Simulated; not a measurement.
Reactions of BrH3InN, SMILES `[NH2][InH][Br]`.

Computed with an electronic-structure code on PBE0-D4/def2-TZVP structures; ΔE is electronic, products minus reactants. CCSD(T)/CBS is the MP2 limit (def2-TZVPP, def2-QZVPP) plus CCSD(T) − MP2 in def2-TZVPP, frozen cores. This one scheme is used for every species, atoms too. No spin–orbit coupling; open shells (•) take unrestricted orbitals. Spin–orbit coupling would lower the free atoms: clearly for Br; strongly for In. Elements past krypton have def2 core potentials. For Br, In outer-core shells are correlated without core-valence functions, so the limit isn't a true one: a few kJ/mol of doubt a bond, and 10 to 20 or more in all where bonds break to atoms. Scalar relativity is left out up to krypton. Each species was taken in one conformer, which may not be the lowest.

**Question.** Order these by ΔE at CCSD(T)/CBS, lowest first. (Best estimate.)
A. `[NH2][InH][Br]` + HBr → `[Br][InH][Br]` + NH₃
B. `[NH2][InH][Br]` → Br• + 3 H• + In• + N•
C. `[NH2][InH][Br]` + `O[SiH3]` → `[SiH3][O][InH][Br]` + NH₃
D. `[NH2][InH][Br]` + NH₃ → `[NH2][InH][NH2]` + HBr
E. `[NH2][InH][Br]` → Br• + `[NH2][InH]`•
F. `[NH2][InH][Br]` + H₂O → `[NH2][InH][OH]` + HBr
G. `[NH2][InH][Br]` + H₂O → `[OH][InH][Br]` + NH₃
H. `[NH2][InH][Br]` + `BBC` → `CB[BH][InH][NH2]` + HBr

**Answer.** A (-120.0 kJ/mol), C (-38.3 kJ/mol), G (-11.2 kJ/mol), F (+113.6 kJ/mol), H (+126.1 kJ/mol), D (+136.0 kJ/mol), E (+392.4 kJ/mol), B (+1603.0 kJ/mol).

Largest T1 diagnostic: 0.019, for `[NH2][InH]`•.

Wall times of runs on species here (2 to 13 atoms): PBE0-D4/def2-TZVPP single point (13 runs), 0.2 to 4 s each; MP2/def2-QZVPP single point (9 runs), 4.3 to 20 s each; PBE0-D4/def2-TZVP relaxation (13 runs), 0.8 s to 2 min each; PBE0-D4/def2-TZVP vibrational analysis (13 runs), 0.8 s to 2.6 min each. They ran on 2 to 4 threads of various AMD EPYC and Arm Neoverse processors (where recorded). Some hosts were shared with other jobs. The program was a development build.
